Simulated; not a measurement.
Task: These are the eigenvalues of the occupied orbitals of an atom or ion with whole-number occupations (eV). Method: scalar-relativistic Kohn-Sham, PBE, spin-polarised, spherical densities, finite nucleus; Fermi nuclear charge, rms radius of each element as measured or else 0.836 A^(1/3) + 0.57 fm; computed with a radial shooting solver on a logarithmic mesh with Libxc functionals.

orbital  eigenvalue
1s up     -217276.7
1s down   -217276.7
2s up     -45274.09
2s down   -45274.08
2p up     -32821.86
2p down   -32821.86
3s up     -12277.94
3s down   -12277.93
3p up     -8977.657
3p down   -8977.650
3d up     -7161.963
3d down   -7161.958
4s up     -3598.383
4s down   -3598.375
4p up     -2532.974
4p down   -2532.966
4d up     -1843.801
4d down   -1843.792
4f up     -1228.692
4f down   -1228.684
5s up     -985.0278
5s down   -985.0117
5p up     -626.2868
5p down   -626.2723
5d up     -370.6720
5d down   -370.6540
6s up     -206.0742
6s down   -206.0332
5f up     -140.1805
5f down   -140.1561
6p up     -103.0918
6p down   -103.0561
6d up      -31.2294
6d down    -31.1156
7s up      -24.7374
7s down    -24.3730
7p up       -6.4088
7p down     -5.8684

Which element is it, and in what charge state? The configuration may be excited. Open shells, if any, are filled with parallel spins first.

Result: Z = 117, tennessine, charge 0: Ts in [Rn] 5f14 6d10 7s2 7p5. The list shows which subshells hold electrons but not how many an open one holds; the 1s level, -7984.8 hartree, gives Z - s = 126.4 by -(Z - s)^2/2, which with screening and relativity narrows Z to a few neighbours, and the depths of the outer levels then fix element, charge and occupations together.

Time and hardware: the run behind this took 0.48 s on one thread (processor not recorded).
